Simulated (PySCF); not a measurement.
## Highest orbital energy against ionisation energy along the noble gases

Calculated with PySCF 2.14, no spin-orbit coupling. Each cell gives −ε(HOMO) / ΔSCF in eV; NIST values include spin-orbit coupling, (s) semi-empirical, (t) theoretical.

```
                                                           species              UHF              LDA              PBE             PBE0           r2SCAN  NIST (lowest levels)
                               He⁺ (def2-QZVPPD, non-relativistic)  54.418 / 54.418  41.102 / 52.833  42.042 / 54.250  45.175 / 54.330  43.215 / 54.423            54.418 (t)
                               Ne⁺ (def2-QZVPPD, non-relativistic)  42.107 / 39.277  31.243 / 41.440  31.240 / 41.140  34.224 / 41.007  32.033 / 41.134                40.963
                               Ar⁺ (def2-QZVPPD, non-relativistic)  27.631 / 26.369  21.599 / 27.828  21.546 / 27.591  23.341 / 27.605  21.986 / 27.656                27.630
                               Kr⁺ (def2-QZVPPD, non-relativistic)  24.208 / 23.222  19.186 / 24.614  19.054 / 24.303  20.614 / 24.341  19.473 / 24.421                24.360
Xe⁺ (def2-QZVPPD with the def2 core potential (28 electrons), ECP)  20.875 / 20.067  16.744 / 21.368  16.585 / 21.050  17.920 / 21.100  16.941 / 21.120            20.975 (s)
Rn⁺ (def2-QZVPPD with the def2 core potential (60 electrons), ECP)  19.573 / 18.832  15.800 / 20.160  15.601 / 19.817  16.850 / 19.856  15.916 / 19.812      18.99 ± 0.06 (t)
```

Q: How far is −ε(HOMO) from ΔSCF on average for each method, and why?

A: UHF 1.10 eV; LDA -7.09 eV; PBE -7.01 eV; PBE0 -5.02 eV; r2SCAN -6.50 eV. Hartree-Fock orbital energies lack relaxation and so exceed the ΔSCF value; semilocal functionals have convex E(N) from self-interaction, so their HOMO lies far too high; exact exchange moves hybrids part of the way back.
